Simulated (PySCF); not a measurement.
MoO3, charge -1, multiplicity 2. Atoms are numbered in the order given.

```xyz
4

Mo     0.0000     0.0000     0.0000
O     -1.7392     0.0000     0.0000
O      0.8696     1.5062     0.0000
O      0.8696    -1.5062     0.0000
```
Charge -1, spin multiplicity 2.

The geometry is that of the parent molecule at PBE0-D3(BJ)/def2-SVPD, kept fixed and not relaxed for the anion. A frequency run showed that this geometry is not a minimum. The multiplicity is an assumed one; other spin states were not compared. The isomer is the one that the SMILES or the coordinates give; other isomers of the formula were not compared. The def2 effective core potentials stand for the cores of Mo; spin–orbit coupling is left out.

The numbers are results of PySCF with M06-2X/def2-TZVPD, not measurements. M06-2X was made for main-group chemistry and is not recommended for transition metals such as Mo.

Mulliken values depend strongly on the basis, most of all with diffuse functions as here. ESP charges are fitted to the potential on shells at 1.4 to 2.0 van der Waals radii. Atomic charges (e):

| atom | ESP fit | Mulliken | Mulliken spin |
|---|---|---|---|
| Mo1 | (withheld) | 1.96 | 1.14 |
| O2 | (withheld) | -0.99 | -0.05 |
| O3 | (withheld) | -0.99 | -0.05 |
| O4 | (withheld) | -0.99 | -0.05 |

**Question.** What belongs in the gaps? (Estimate from the structure and the level; the computed values follow.)

**Answer.** 
- Mo1, ESP fit: 1.02
- O2, ESP fit: -0.67
- O3, ESP fit: -0.67
- O4, ESP fit: -0.67
